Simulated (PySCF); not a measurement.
NICS in isomers of C7H11OP.

Definitions: NICS(0) = −σiso at the ring centroid; NICS(1) = −σiso and NICS(1)zz = −σzz at ±1 Å along the ring normal z. Level: GIAO PBE0/pcSseg-1 (PySCF, non-relativistic, gas phase) on the GFN2-xTB geometries, one conformer each. Atom numbers follow the mapped SMILES.

Question: Order these rings by mean NICS(1)zz, lowest (most negative) first (ppm).
A. ring C5–C6–P7–C8–O9 in `[CH3:1][C:2]([CH3:3])([CH3:4])[c:5]1[cH:6][p:7][cH:8][o:9]1`
B. ring C2–C3–C4–P5–C8–C9 in `[CH3:1][C@H:2]1[CH:3]=[CH:4][P@@:5]([CH3:6])(=[O:7])[CH:8]=[CH:9]1`
C. ring C3–C4–P8 in `[CH2:1]=[CH:2][C:3]1=[C:4]([CH:5]([CH3:6])[CH3:7])[P@@H:8]1=[O:9]`
D. ring P5–C6–C7–C8–C9 in `[CH3:1][C:2](=[O:3])[CH2:4][P:5]1[CH2:6][CH:7]=[CH:8][CH2:9]1`
E. ring C5–C6–C7–C8–O9 in `[CH3:1][CH2:2][CH2:3][PH:4][c:5]1[cH:6][cH:7][cH:8][o:9]1`
F. ring C7–C8–C9 in `[CH2:1]=[CH:2]/[C:3]([O:4][CH3:5])=[P:6]\[CH:7]1[CH2:8][CH2:9]1`
G. ring C3–C4–P7–C8–C9 in `[CH2:1]=[CH:2][C:3]1=[C:4]([O:5][CH3:6])[PH:7][CH2:8][CH2:9]1`

Answer: E (-26.4), A (-25.2), F (-22.4), C (-10.2), D (-5.7), B (-2.4), G (-0.6).

| SMILES | ring | NICS(0) | NICS(1) | NICS(1)zz | HOMA | rms pucker (Å) | ring atoms with four or more neighbours |
| --- | --- | --- | --- | --- | --- | --- | --- |
| CCCPc1ccco1 | 5-membered ring with O; formal bonds all aromatic | -11.7 | -10.3 | -26.4 | 0.49 | 0.00 | 0 |
| CC(C)(C)c1cpco1 | 5-membered ring with O and P; formal bonds all aromatic | -11.3 | -10.8 | -25.2 | 0.50 | 0.00 | 0 |
| C=C/C(OC)=P\C1CC1 | 3-membered carbocycle; formal bonds all single | -44.1 | -8.6 | -22.4 | – | 0.00 | 3 |
| C=CC1=C(C(C)C)[P@@H]1=O | 3-membered ring with P; formal bonds 1 double, 2 single | -17.4 | -8.8 | -10.2 | – | 0.00 | 1 |
| CC(=O)CP1CC=CC1 | 5-membered ring with P; formal bonds 1 double, 4 single | -3.9 | -3.9 | -5.7 | – | 0.09 | 2 |
| C[C@H]1C=C[P@@](C)(=O)C=C1 | 6-membered ring with P; formal bonds 2 double, 4 single | -1.4 | -3.2 | -2.4 | – | 0.18 | 2 |
| C=CC1=C(OC)PCC1 | 5-membered ring with P; formal bonds 1 double, 4 single | -4.3 | -3.5 | -0.6 | – | 0.14 | 2 |

NICS(0) gives another order. The isotropic NICS(1) gives another order. HOMA uses Krygowski's 1993 parameters; it is left out where a ring has a four-coordinate atom, a triple bond, no multiple bond or a kind of bond without parameters. NICS(1) and NICS(1)zz are means over the two faces.

Time and hardware: 7 timed runs behind this (PBE0/pcSseg-1 NMR shielding; inputs of 20 atoms) took 34 s to 2.3 min of wall time each (median 44 s), on one thread of various Arm Neoverse and Intel Xeon processors (where recorded). Some hosts were shared with other jobs.
